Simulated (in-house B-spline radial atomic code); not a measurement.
HSE06 excitations of neutral radium

Method: HSE06. Computed with a B-spline radial code for spherical atoms: linear response of the closed shell [Rn] 7s2 with the functional's adiabatic kernel; scalar-relativistic (spin-free one-electron X2C), finite nucleus, no spin-orbit coupling, no double excitations, S, P, D and F terms only; shells from n = 5 respond.

Spin-orbit coupling is strong here, so these LS terms don't match observed levels.

Command:
```bash
python run_td.py task.json out
```
Settings (radii: box in bohr, nucleus in fm):
```
Z                        88
electrons                88
configuration            [Rn] 7s2
hamiltonian              x2c
method                   hse06
box_radius               75
rms_radius               5.7211
intervals                76
```

Run time, properties included: 5 s on 1 thread of Arm Neoverse N1, on a shared host.

The lowest states, in the order of their Tamm-Dancoff energies; the method's threshold (minus the highest occupied level) is 3.452 eV. Labels give the largest channel, * marks a mixed state, and oscillator strengths are full-response dipole values. Measured ¹D terms are left out, since they can mix with doubly excited terms. Semilocal kernels can invert the small singlet-triplet splittings of Rydberg terms. Energies in eV:

| state | full response | Tamm-Dancoff | oscillator strength | measured (J-weighted term) |
| --- | --- | --- | --- | --- |
| 7s → 6d 3D | 1.356 | 1.460 | - | 1.769 |
| 7s → 7p 3P | 1.720 | 1.794 | - | 1.908 |
| 7s → 6d 1D | 2.070 | 2.095 | - | - |
| 7s → 7p 1P | 2.608 | 2.702 | 2.03 | 2.568 |
| 7s → 8s 3S | ? | ? | - | ? |
| 7s → 8s 1S | ? | ? | - | - |

**Question.** Where does 7s → 8s 3S lie?

**Answer.** At 3.166 eV in full response, 3.171 eV in Tamm-Dancoff; measured 3.317 eV.

**Question.** Where does 7s → 8s 1S lie?

**Answer.** At 3.310 eV in full response, 3.317 eV in Tamm-Dancoff.

**Question.** How large is the singlet-triplet splitting of 7s → 6d (D terms) in Tamm-Dancoff?

**Answer.** 0.634 eV, from the unrounded values.

**Question.** What polarisabilities and dispersion coefficient does the method give?

**Answer.** Dipole 246 bohr³, quadrupole 7943 bohr⁵, C6 4915 hartree·bohr⁶ for two such species. Recommended dipole value: 246 ± 4 bohr³ (Schwerdtfeger and Nagle, table of static dipole polarizabilities (2023 update)), which includes relativity and correlation.
